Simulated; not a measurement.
Reactions of AlBH8OSi2 (`[BH2][Al]([SiH3])[O][SiH3]`).

Computed with an electronic-structure code on PBE0-D4/def2-TZVP structures; ΔE is electronic, products minus reactants. CCSD(T)/CBS is the MP2 limit (def2-TZVPP, def2-QZVPP) plus CCSD(T) − MP2 in def2-TZVPP, frozen cores. This one scheme is used for every species, atoms too. Open shells (•) are unrestricted, without spin–orbit coupling. Spin–orbit coupling would lower the free atoms: a little for Al, B, O, Si. Each species was taken in one conformer, which may not be the lowest. Close contacts that the SMILES don't draw, and that count in the energies: H···B 1.34 Å in `BB[SiH2]O`.

Q: Order these by ΔE at CCSD(T)/CBS, lowest first. (An estimate is asked.)
A. `[BH2][Al]([SiH3])[O][SiH3]` + CH₄ → `[CH3][Al]([SiH3])[O][SiH3]` + BH₃
B. `[BH2][Al]([SiH3])[O][SiH3]` + `B[SiH2]O` → `BB[SiH2]O` + `[SiH3][O][AlH][SiH3]`
C. `[BH2][Al]([SiH3])[O][SiH3]` + `C=C(N)O` → `BOC(=C)N` + `[SiH3][O][AlH][SiH3]`
D. `[BH2][Al]([SiH3])[O][SiH3]` + `C=C([SiH3])S` → `BSC(=C)[SiH3]` + `[SiH3][O][AlH][SiH3]`
E. `[BH2][Al]([SiH3])[O][SiH3]` + `C[S][AlH][F]` → `C[S][Al]([F])[SiH3]` + `[BH2][AlH][O][SiH3]`
F. `[BH2][Al]([SiH3])[O][SiH3]` + H₂ → `[SiH3][O][AlH][SiH3]` + BH₃
G. `[BH2][Al]([SiH3])[O][SiH3]` → Al• + B• + 8 H• + O• + 2 Si•
H. `[BH2][Al]([SiH3])[O][SiH3]` + H₂ → `[BH2][AlH][SiH3]` + `O[SiH3]`

A: C (-37.1 kcal/mol), D (-33.0 kcal/mol), B (-15.4 kcal/mol), F (-10.2 kcal/mol), A (-5.6 kcal/mol), E (-0.4 kcal/mol), H (+34.7 kcal/mol), G (+977.7 kcal/mol).

Largest T1 diagnostic: 0.018, for Al•.

Wall times of runs on species here (2 to 14 atoms): PBE0-D4/def2-TZVPP single point (17 runs), 0.05 to 4.9 s each on 2 to 4 threads; CCSD(T)/def2-TZVPP single point (17 runs), 0.1 s to 8.2 min each on 2 to 4 threads, plus one NVIDIA H100 GPU for one of the runs. They ran on various AMD EPYC, Arm Neoverse and Intel Xeon processors (where recorded). Some hosts and some GPUs were shared with other jobs. The program was a development build.
